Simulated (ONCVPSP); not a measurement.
# Which change was made? (Ra, ONCV)

```json
{
  "Element": "radium",
  "Generator": "ONCVPSP 4.0.1",
  "Type": "optimised norm-conserving Vanderbilt (ONCV)",
  "Functional": "LDA (Perdew-Zunger)",
  "Relativity": "scalar-relativistic",
  "Frozen core": "[Xe] 4f14 5d10",
  "Valence charge": "10",
  "Reference configuration": "6s2 6p6 7s2",
  "Partial waves": "6s+7s: rc 2.25 bohr, ncon 3, nbas 7, qcut 4.4 1/bohr, 2 projectors; 6p: rc 2.35 bohr, ncon 3, nbas 7, qcut 3.9 1/bohr, 3 projectors, debl 4 Ha; d scattering state at 0.06 Ha: rc 2.50 bohr, ncon 4, nbas 9, qcut 3.8 1/bohr, 2 projectors, debl 3.3 Ha",
  "Local potential": "polynomial inside 1.85 bohr (lpopt 5, dvloc0 0 Ha)",
  "Core correction": "Teter function, fcfact 3, rcfact 1.1"
}
```

In the d channel the program set the typed energies aside and used 0.050, 3.350 Ha.

Cutoffs, loose and tight: the cutoffs (Ha) at which the residual kinetic energy of the hardest occupied pseudo-wave falls to 1 and 0.1 mHa per electron. They do not see the model core or the augmentation charge, which bear on the density cutoff. Test errors are all-electron minus pseudo excitation energies from the reference, over the configurations 6s2 6p6 7s1; 6s2 6p6 7s0; 6s2 6p6 7s1.5; 6s2 6p6 7s0 7p2; variants that change the core or the reference have their own tests.

The base gives: outcome: generated, projector energies reset by the program; cutoff, loose: 7.8 Ha; cutoff, tight: 20 Ha; bound ghosts: none; GHOST(+) flags above zero: s, p; largest test error (meV): -3.2.

Task: After one change the result is: outcome: generated, projector energies reset by the program; cutoff, loose: 7.8 Ha; cutoff, tight: 20 Ha; bound ghosts: none; GHOST(+) flags above zero: s, p; largest test error (meV): -21. Which change was it?
A. s: qcut 3.3
B. all radii but the core radius scaled by about 0.81 (s 1.82, p 1.92, d 2.04 bohr); local potential polynomial inside 1.50 bohr (lpopt 5, dvloc0 0 Ha)
C. core correction Teter function, fcfact 3, rcfact 1.78

Result: C. The others give: s: qcut 3.3 → outcome: generated, projector energies reset by the program; cutoff, loose: 9.7 Ha; cutoff, tight: 32 Ha; bound ghosts: none; GHOST(+) flags above zero: s, p; largest test error (meV): -5.7 | all radii but the core radius scaled by about 0.81 (s 1.82, p 1.92, d 2.04 bohr); local potential polynomial inside 1.50 bohr (lpopt 5, dvloc0 0 Ha) → outcome: generated, projector energies reset by the program; cutoff, loose: 15 Ha; cutoff, tight: 44 Ha; bound ghosts: s; GHOST(+) flags above zero: p, d; largest test error (meV): -2.1.

Cost: 4 timed runs behind this took 5 to 5.2 s of wall time each, on one thread (processor not recorded).
